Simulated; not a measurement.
Values are calculated unless marked as measured or tabulated.
Coulomb parameter of the 5f shell of the californium ion Cf3+ in the model configuration [Rn] 5f8 7s1, as a second difference U = [E(n + 0.5) + E(n - 0.5) - 2 E(n)] / (0.5)^2 with all orbitals relaxed. "Bare": the charge of the atom changes with n. "Screened": the 7s shell takes up the change at fixed total charge, which measures U(5f,5f) + U(7s,7s) - 2 U(5f,7s). Level of theory: Dirac Kohn-Sham, PBEsol, spin-unpolarised, spherical densities, finite nucleus; open shells are shared between the two j in proportion to 2j + 1; Fermi nuclear charge, rms radius 5.84 fm (estimated from 0.836 A^(1/3) + 0.57 fm) (a radial shooting solver on a logarithmic mesh with Libxc functionals).

| case | configuration | E - E(n) (eV) |
|---|---|---|
| start | [Rn] 5f8 7s1 | 0.000 |
| bare +0.5 | [Rn] 5f8.5 7s1 | -17.595 |
| bare -0.5 | [Rn] 5f7.5 7s1 | 21.567 |
| screened +0.5 | [Rn] 5f8.5 7s0.5 | -6.064 |
| screened -0.5 | [Rn] 5f7.5 7s1.5 | 7.216 |

U(bare) = 15.887 eV, U(screened by 7s) = 4.610 eV.

Timing: 5 timed runs behind this took 0.19 s of wall time each, on one thread (processor not recorded).
